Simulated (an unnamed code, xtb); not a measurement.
**C2H9B2N: 5 structures ranked**

5 gas-phase structures of C2H9B2N, from a drawn sample of its isomers (lower ones may exist). Each was relaxed with GFN2-xTB; where two conformers were screened, the lower at r2SCAN-D4/def2-SVP//GFN2-xTB is listed:

A. `BNBCC`, a singlet
B. `BN(B)CC`, a singlet
C. `BCBNC`, a singlet
D. `BNB(C)C`, a singlet
E. `BNCBC`, a singlet

Task: Make a reasoned guess at their ranking by r2SCAN-D4/def2-SVP//GFN2-xTB single-point energy.

Result: Calculated order at r2SCAN-D4/def2-SVP//GFN2-xTB: D (0.000), A (0.659), B (1.319), C (1.721), E (1.802) eV.

Energies above the lowest of each column, in eV; the last columns are at r2SCAN-D4/def2-SVP geometries and were run for some of them only (a dash: not run or not comparable):

```csv
structure,GFN2-xTB,HF/STO-3G,r2SCAN-D4/def2-SVP//GFN2-xTB,r2SCAN-D4/def2-SVP,CCSD(T)/def2-SVP + ΔMP2/def2-TZVPP
D,0.220,0.000,0.000,0.000,0.000
A,0.240,0.494,0.659,0.641,0.593
B,0.000,0.905,1.319,1.295,1.158
C,1.232,1.832,1.721,–,–
E,1.227,1.892,1.802,–,–
```

CCSD(T)/def2-SVP + ΔMP2/def2-TZVPP puts D lowest of those it was run on; GFN2-xTB picks B. Flexible structures stand in one conformer each, not always the lowest. Frequencies (GFN2-xTB) were run for A, B, D alone. ΔMP2 is the change of the MP2 energy from the smaller to the larger basis.

Over these structures GFN2-xTB departs from r2SCAN-D4/def2-SVP//GFN2-xTB by 0.344 eV on average once a common shift is removed. The r2SCAN-D4/def2-SVP//GFN2-xTB energy: about 1.4 s on a shared host (unnamed code, xtb 6.7.1).

Hardware for the timed runs behind this: 2 threads of Intel Xeon Platinum 8375C (Ice Lake). The machines were shared with other jobs. The unnamed code was a development build.
